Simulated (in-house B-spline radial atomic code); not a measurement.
A run on neutral cerium (an excited or competing configuration) that did not converge. Method: scalar-relativistic (X2C) BLYP, spin-polarised, spherical fractional occupations, Fermi nucleus of rms radius 4.8771 fm; computed with a B-spline radial code for spherical atoms.

Command:
```bash
python run_scf.py task.json out
```
Settings (nuclear radius in fm, mass in u):
```
Z                58
configuration    [Kr] 4d9 4f1 5s2 5p6 5d1 6s2 7f1
hamiltonian      x2c
method           b88,lyp
spin_polarised   True
nucleus          fermi
rms_radius       4.8771
atomic_mass      139.90545
speed_of_light   137.035999084
```

First and last ten iterations of the last attempt (damped for 15 steps, keeping 80 % of the old Fock matrix, then DIIS):
```
 iter        energy (Eh)    residual
    1       -8845.062483    4.81e-01
    2       -8849.317285    4.37e-01
    3       -8852.656012    2.87e-01
    4       -8854.314042    1.84e-01
    5       -8855.099063    1.16e-01
    6       -8855.458467    7.14e-02
    7       -8855.619819    4.35e-02
    8       -8855.691153    2.63e-02
    9       -8855.722203    1.68e-02
   10       -8855.735804    1.16e-02
  111       -8855.747824    1.56e-04
  112       -8855.747880    1.13e-04
  113       -8855.747882    8.36e-05
  114       -8855.747901    1.16e-04
  115       -8855.747906    1.41e-04
  116       -8855.747913    7.06e-05
  117       -8855.747913    5.38e-05
  118       -8855.747917    4.64e-05
  119       -8855.747928    1.95e-05
  120       -8855.747929    3.04e-05
 not converged after 120 iterations
```

The smallest residual met was 1.9e-05; the threshold is about 6e-07. No energy from this run should be used. Cost of the run: 3.5 s on 1 thread of Arm Neoverse V2, on a shared host.
